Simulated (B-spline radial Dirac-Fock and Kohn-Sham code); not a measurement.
# Kohn-Sham estimates against Dirac-Fock for the levels of Rf¹²⁺

System: rutherfordium as Rf¹²⁺, configuration [Rn] 5f6 (tabulated as the ground configuration, which this calculation does not bear out).

The density-functional columns are spherical, spin-unpolarised Dirac-Kohn-Sham results without Breit or QED terms: −ε is minus the orbital energy of the initial state and ΔSCF the difference of two total energies. The reference in the last column comes from multi-electron Dirac-Fock with separately optimised hole states, Breit and Lamb-shift corrections added in first order. All numbers are from a B-spline atomic structure program, in eV; a selection of levels is shown. The Kohn-Sham columns are given as differences from the reference. For the 1s level of heavy atoms much of the gap between ΔSCF and the reference is the Breit and QED part, -1144.8 eV here; for other levels the error of the functional can be larger.

```
level  LDA −ε − DF  LDA ΔSCF − DF  Dirac-Fock
   1s       +195.7        +1159.7    157052.6
   2s       -187.5           +6.9     31234.8
2p1/2        -83.5         +175.7     30229.5
2p3/2       -166.4          +17.0     23129.6
   3s       -139.3          -76.4      8453.9
3p1/2       -107.0          -38.3      7992.7
3p3/2       -113.9          -57.5      6292.6
3d3/2        -87.1          -19.6      5589.6
3d5/2        -91.9          -28.1      5277.1
   4s        -87.9          -57.6      2528.2
4p1/2        -74.6          -43.9      2311.3
4p3/2        -72.9          -45.7      1837.0
4d3/2        -56.3          -28.6      1499.8
4d5/2        -56.0          -29.1      1417.6
4f5/2        -33.1           -4.4       972.5
4f7/2        -33.7           -5.4       949.8
   5s        -38.9          -21.5       796.3
5p1/2        -31.6          -14.5       701.6
5p3/2        -33.3          -17.8       572.6
5d3/2        -19.9           -5.0       429.6
5d5/2        -20.0           -5.5       409.7
   5f        -10.8           +2.2       246.3
   6s        -13.9           -3.2       292.8
6p1/2         -8.1           +2.1       254.4
6p3/2         -7.3           +1.8       220.1
```
